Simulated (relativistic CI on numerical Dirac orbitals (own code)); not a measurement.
## Radial parameters of Bh7+

These numbers are calculated, not measured: Dirac-Coulomb-Breit CI, separate exchange-only KLI orbitals for each configuration, QED by a radiative potential, unscaled Slater integrals (own radial code, finite nucleus).

Slater integrals F^k, G^k are unscaled and averaged over j, outside the closed core [Xe] 4f14 5d10; ζ comes from projecting the Hamiltonian with its Breit term on Σ l·s of the shell.

- 5f¹⁴6s²6p⁵6d: ζ(6p) = 168460, F^2(6p,6d) = 68044, G^1(6p,6d) = 75139, G^3(6p,6d) = 48237, ζ(6d) = 8716.2 cm⁻¹; <r>(6p) = 1.251, <r^2>(6p) = 1.753, <r>(6d) = 1.634, <r^2>(6d) = 2.983 (bohr units).
- 5f¹³6s²6p⁶6d: ζ(5f) = 9213.9, F^2(5f,6d) = 49585, F^4(5f,6d) = 26002, G^1(5f,6d) = 18962, G^3(5f,6d) = 16958, G^5(5f,6d) = 13675, ζ(6d) = 8826.7 cm⁻¹; <r>(5f) = 0.8094, <r^2>(5f) = 0.7637, <r>(6d) = 1.617, <r^2>(6d) = 2.921 (bohr units).
- 5f¹³6s²6p⁶7s: ζ(5f) = 9215.6, G^3(5f,7s) = 7228.8 cm⁻¹; <r>(5f) = 0.8077, <r^2>(5f) = 0.7601, <r>(7s) = 2.113, <r^2>(7s) = 4.927 (bohr units).

In this model ζ of a weakly bound d, f or g electron outside closed shells comes out too small, for d by up to a factor of two or three and at times with the wrong sign; that of an outer p electron is too small as well.

Averages of the first 10 configurations, taken without configuration mixing, which lowers the lowest level and can move excited configurations by several eV; other configurations of the list can lie among them:

```csv
Configuration,Parity,States,Average energy above the lowest level (eV)
5f¹⁴6s²6p⁶,even,1,0.0
5f¹⁴6s²6p⁵6d,odd,60,51.2
5f¹³6s²6p⁶6d,odd,140,42.9
5f¹³6s²6p⁶7s,odd,28,51.5
5f¹⁴6s²6p⁵6f,even,84,87.3
5f¹³6s²6p⁶5g,odd,252,95.5
5f¹⁴6s²6p⁵7s,odd,12,59.1
5f¹⁴6s6p⁶6d,even,20,108.4
5f¹³6s²6p⁶7p,even,84,67.0
5f¹⁴6s²6p⁵7p,even,36,74.4
```

The calculation behind this took 2.2 s of wall time on one thread of Intel Xeon Platinum 8375C (Ice Lake). The host was shared, so the time is rough.
